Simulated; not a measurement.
Results of a calculation; reference values are marked as such.
Lr XI, 93 electrons, occupied as [Rn] 5f7 (the NIST ground configuration).

Code: a radial shooting solver on a logarithmic mesh with Libxc functionals. Model: scalar-relativistic Kohn-Sham, LDA (Slater exchange, VWN5 correlation), spin-polarised, spherical densities, finite nucleus; open shells are filled with parallel spins first (spin-orbit coupling, left out, can overturn this in heavy ions); Fermi nuclear charge, rms radius 5.95 fm (estimated from 0.836 A^(1/3) + 0.57 fm).

Energy parts (hartree):
part                       energy
total                 -37445.6025
kinetic                46538.7282
electron-nucleus      -96487.4759
Hartree                13059.9112
exchange-correlation    -556.7661

Orbitals (lengths in bohr, moments of r in powers of bohr; <r^-3> diverges for s and p1/2):
orbital  occ.  eigenvalue (hartree)  <r^-3>
1s up       1             -5652.942       -
1s down     1             -5652.942       -
2s up       1             -1111.762       -
2s down     1             -1111.758       -
2p up       3             -882.5168   78040
2p down     3             -882.5129   78040
3s up       1             -295.7004       -
3s down     1             -295.6449       -
3p up       3             -233.6369   19810
3p down     3             -233.5779   19810
3d up       5             -188.9103    1955
3d down     5             -188.8616    1955
4s up       1             -85.12979       -
4s down     1             -85.08930       -
4p up       3             -64.94029    5532
4p down     3             -64.90233    5531
4d up       5             -47.90588   508.4
4d down     5             -47.86374   508.5
4f up       7             -31.03052   118.3
4f down     7             -30.97264   118.3
5s up       1             -25.21406       -
5s down     1             -25.05114       -
5p up       3             -18.59170    1504
5p down     3             -18.39776    1514
5d up       5             -12.54924   121.0
5d down     5             -12.34103   121.6
5f up       7              -6.83585   19.96
5f down     0              -6.63551   19.80
6s up       1              -8.55529       -
6s down     1              -8.40427       -
6p up       3              -6.58209   362.9
6p down     3              -6.47433   350.7
6d up       0              -4.72233   25.95
6d down     0              -4.65687   24.97
7s up       0              -4.07793       -
7s down     0              -4.04227       -

The highest occupied level is 6p down at -176.18 eV. The configuration is held as typed, so some empty levels lie below it. Spin moment in Bohr magnetons: 7. The spin density at the nucleus is -43.1 e/bohr^3 (1s 0.0, 2s -13.6, 3s -54.9, 4s 37.0, 5s -160.3, 6s 148.8).

Time and hardware: the run behind this took 0.42 s of wall time on one thread (processor not recorded).
